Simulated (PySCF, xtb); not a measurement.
C4H10BN, SMILES C/C=N/B(C)C. The values are those of a single conformer.

Harmonic wavenumbers (cm⁻¹) from GFN2-xTB run with xtb 6.7.1 at its own minimum, in rising order: 28, 69, 88, 95, 129, 215, 252, 335, 450, 469, 668, 763, 834, 838, 878, 908, 976, 1012, 1098, 1109, 1261, 1372, 1377, 1385, 1407, 1464, 1470, 1499, 1501, 1507, 1509, 1940, 2892, 3010, 3019, 3021, 3023, 3027, 3033, 3039, 3040, 3057.

**Question.** What does PySCF with B3LYP-D3(BJ)/def2-SVP give at its own minimum? (Estimate from the structure and the level; the computed values follow.)

**Answer.** 70, 76, 110, 130, 145, 240, 278, 386, 494, 519, 659, 750, 801, 852, 855, 937, 948, 1072, 1113, 1132, 1246, 1312, 1316, 1371, 1419, 1432, 1437, 1446, 1448, 1453, 1476, 1955, 2991, 3014, 3017, 3023, 3080, 3084, 3092, 3117, 3117, 3146. Paired by order, the mean absolute difference is 36 cm⁻¹ and the zero-point energies are 84.4 and 85.2 kcal/mol.
